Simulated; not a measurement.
Results of a calculation; reference values are marked as such.
The samarium ion Sm2+, configuration [Kr] 4d10 4f6 5s2 5p5 5f1 (not the ground configuration). Code: a radial shooting solver on a logarithmic mesh with Libxc functionals. Model: scalar-relativistic Kohn-Sham, PBE, spin-polarised, spherical densities, point nucleus; open shells are filled with parallel spins first (spin-orbit coupling, left out, can overturn this in heavy ions).

Normalised radial functions P(r) = r R(r), r in bohr:

```
   r/bohr * 4d down, o 5p up, + 4f down (the largest magnitude, 1.34, reaches the edge; | marks zero, & curves that meet)
 0.003379                             &
 0.004654                             &
 0.006358                             &
 0.008755                             &o
  0.01206                             &o
   0.0166                             & o
  0.02268                             +* o
  0.03124                             + * o
  0.04302                             +  *o
  0.05924                             +   o *
  0.08094                             |+o       *
   0.1115                           o | +           *
   0.1535                       o     |   +          *
   0.2114                       o     |      +   *
   0.2888                           * o           +
   0.3977           *                 |       o        +
   0.5477  *                          |        o          +
   0.7542     *                      o|                   +
     1.03               *o            |               +
    1.419          o             *    |           +
    1.954               o            *|      +
    2.691                       o     *   +
    3.676                           o *+
    5.063                             &
    6.972                             &
    9.601                             &
    13.12                             &
    18.06                             &
```

4d down: eigenvalue -146.78 eV, 1 radial node at r = 0.279 bohr, <r> = 0.671 bohr, 90 % of the charge inside 1.01 bohr. 5p up: eigenvalue -44.739 eV, 3 radial nodes at r = 0.0984, 0.290, 0.734 bohr, <r> = 1.59 bohr, 90 % of the charge inside 2.31 bohr. 4f down (empty): eigenvalue -20.506 eV, 0 radial nodes, <r> = 0.984 bohr, 90 % of the charge inside 1.73 bohr.

Timing: the run behind this needed 0.46 s of wall time on one thread (processor not recorded).
